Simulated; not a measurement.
A set of 12 reactions (substitution), with CCSD(T)/CBS values in kJ/mol:

```
                                                                                     reaction     ΔE
                                               `C/C=C(\F)CF` + H₂Se → `C/C=C(\F)[SeH]` + `CF`   23.1
                                                             `C/C=N/CF` + HI → `FCI` + `CC=N`   13.4
                                               `F/C(Cl)=C\C(F)F` + H–F → `FC(F)=CC(F)F` + HCl    2.7
                                            `C=[CH][AlH][Cl]` + `BN` → `BNC=C` + `[AlH2][Cl]`   50.6
                   `C[N]([SiH3])[AlH][F]` + `NC(O)(O)F` → `COC(N)(O)F` + `[F][AlH][NH][SiH3]`   -1.5
                                          `CCOCCCl` + `S[SiH2]BCl` → `CS[SiH2]BCl` + `COCCCl`   26.4
                                                  `O[CH2][GaH2]` + H₂S → `S[CH2][GaH2]` + H₂O  -83.1
                `C[SiH2][SiH]([AlH2])Cl` + `CNB(F)S` → `CN(C)B(F)S` + `[AlH2][SiH]([SiH3])Cl`   61.1
`[CH3][GeH]([NH2])[CH]=O` + `B1[NH][AlH][SiH2]1` → `C[N]1B[SiH2][AlH]1` + `[NH2][GeH2][CH]=O`   71.1
                                        `CO[SiH2][Se]C` + `BNCC` → `BN(C)CC` + `C[Se][SiH2]O`  -22.9
                     `CC1OC[Se]1` + `[OH][In]([OH])[SH]` → `C[O][In]([OH])[SH]` + `C1OC[Se]1`   90.4
                                `O=CC(F)(F)[SiH3]` + `O[SiH3]` → `O=CO[SiH3]` + `FC(F)[SiH3]`  -46.8
```

Isolated molecules relaxed with PBE0-D4/def2-TZVP; ΔE leaves out vibrations. CBS: MP2 limit from def2 TZ/QZ plus the TZ coupled-cluster correction, frozen cores. This one scheme is used for every species. Double bonds are as drawn, so ΔE can hold a change between cis and trans. Functionals use def2-TZVPP. B3LYP here is the variant with VWN-RPA as its local correlation; programs differ in this. def2 core potentials past Kr. For Ga, Ge, I, In, Se outer-core shells are correlated without core-valence functions, which leaves a few kJ/mol of doubt a bond. Scalar relativity is left out up to krypton. One conformer a species, not always the lowest. Close contacts that the SMILES don't draw, and that count in the energies: Ga···S 2.62 Å in `S[CH2][GaH2]`.

(1) Give the mean, mean absolute and largest difference (level minus CCSD(T)/CBS, kJ/mol) for: PBE-D4, r2SCAN-D4, ωB97X-V, PBE, PBE0, B3LYP, HF/def2-TZVPP, MP2/def2-TZVPP, CCSD/def2-TZVPP, CCSD(T)/def2-TZVPP, HF/def2-QZVPP, SCS-MP2/def2-QZVPP, MP2/CBS(def2), CCSD/CBS(def2). (An estimate is asked.)

The largest T1 diagnostic in the set is 0.016, for `[OH][In]([OH])[SH]` (customary mark 0.02).

CCSD(T)/CBS is a level of theory with its own doubt, and the functionals carry their triple-zeta basis error, so these figures describe this set and don't rank the functionals.

## Answers

(1) Computed: 
```json
{"level": "PBE-D4", "mean": "-2.8", "mean absolute": "4.5", "largest": "-10.0"}
{"level": "r2SCAN-D4", "mean": "-1.6", "mean absolute": "3.8", "largest": "-12.7"}
{"level": "ωB97X-V", "mean": "-0.7", "mean absolute": "6.4", "largest": "16.6"}
{"level": "PBE", "mean": "-2.7", "mean absolute": "5.1", "largest": "-10.6"}
{"level": "PBE0", "mean": "-1.2", "mean absolute": "5.2", "largest": "-11.5"}
{"level": "B3LYP", "mean": "-1.2", "mean absolute": "7.7", "largest": "21.6"}
{"level": "HF/def2-TZVPP", "mean": "0.8", "mean absolute": "13.8", "largest": "36.6"}
{"level": "MP2/def2-TZVPP", "mean": "0.4", "mean absolute": "3.0", "largest": "-5.8"}
{"level": "CCSD/def2-TZVPP", "mean": "1.0", "mean absolute": "4.4", "largest": "13.4"}
{"level": "CCSD(T)/def2-TZVPP", "mean": "0.2", "mean absolute": "2.9", "largest": "7.5"}
{"level": "HF/def2-QZVPP", "mean": "0.6", "mean absolute": "13.9", "largest": "36.8"}
{"level": "SCS-MP2/def2-QZVPP", "mean": "-0.2", "mean absolute": "1.5", "largest": "-4.8"}
{"level": "MP2/CBS(def2)", "mean": "0.2", "mean absolute": "4.5", "largest": "-10.2"}
{"level": "CCSD/CBS(def2)", "mean": "0.8", "mean absolute": "1.9", "largest": "5.9"}
```

Wall times of runs on species here (2 to 15 atoms): PBE-D4/def2-TZVPP single point (48 runs), 0.2 to 12 s each on 2 to 4 threads, plus one NVIDIA H100 GPU for 3 of the runs; r2SCAN-D4/def2-TZVPP single point (48 runs), 0.45 to 13 s each on 2 to 4 threads, plus one NVIDIA H100 GPU for 3 of the runs; CCSD(T)/def2-QZVPP single point (9 runs), 0.75 to 18 s each on 2 to 4 threads; MP2/def2-QZVPP single point (39 runs), 3.4 to 73 s each on 2 to 4 threads, plus one NVIDIA H100 GPU for 4 of the runs; PBE0-D4/def2-TZVP relaxation (48 runs), 0.6 s to 5.6 min each on 2 to 4 threads, plus one NVIDIA H100 GPU for 4 of the runs; PBE0-D4/def2-TZVP vibrational analysis (34 runs), 0.8 s to 17 min each on 2 to 4 threads, plus one NVIDIA H100 GPU for one of the runs. They ran on various AMD EPYC, Arm Neoverse and Intel Xeon processors (where recorded). Some hosts and some GPUs were shared, so the times are rough. The program was a development build.
